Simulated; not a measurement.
Which method gave which barrier?

Saddle point of CH4BCl2F, closed shell (BCl₂F ([F][B]([Cl])[Cl]) + CH₄ → CH₃BCl₂ ([CH3][B]([Cl])[Cl]) + HF; bonds formed: B1–C6, F2–H5; bonds broken: B1–F2, H5–C6), PBE0-D4/def2-TZVP structure:

```
9
angstrom
B 0.0594 0.6479 -0.5227
F 1.4142 -0.0196 -1.0518
Cl -1.1255 0.6523 -1.8499
Cl 0.4661 2.1984 0.2513
H 0.8455 -0.5650 -0.2112
C -0.2698 -0.5890 0.6299
H -1.1623 -0.0731 0.9896
H 0.3793 -0.6918 1.5049
H -0.6070 -1.5601 0.2596
```

Basis: def2-TZVPP, with def2-QZVPP for the basis limit; cores frozen in the correlated methods. Extrapolation: Hartree–Fock as exp(−7.88 √X), correlation as X^−2.97. Four methods, as single points on the PBE0-D4 structures, gave these electronic barriers from the start structure: 1.763, 2.413, 2.877, 3.555 eV.

Problem. The methods were, in alphabetical order, BHLYP-D4, HF, r2SCAN-D4, SPW92. Which gave which? (Judge from chemistry; the calculation decides.)

Solution. By the calculation: SPW92 1.763; r2SCAN-D4 2.413; BHLYP-D4 2.877; HF 3.555 eV. For comparison, CCSD(T) at an estimated basis limit (MP2 extrapolated from triple and quadruple zeta, plus CCSD(T) − MP2 in triple zeta) gives 2.599 eV.

T1 diagnostic: at most 0.011.

Labels in which every atom is bracketed show which atoms are joined, not bond orders.

For scale, one of the runs: CCSD(T)/def2-TZVPP, 233 basis functions (an equivalent command: `dft run in.yaml --threads 4`). Hardware: 4 CPU threads, shared host. Wall time 28 s; peak host memory 4.4 GiB.
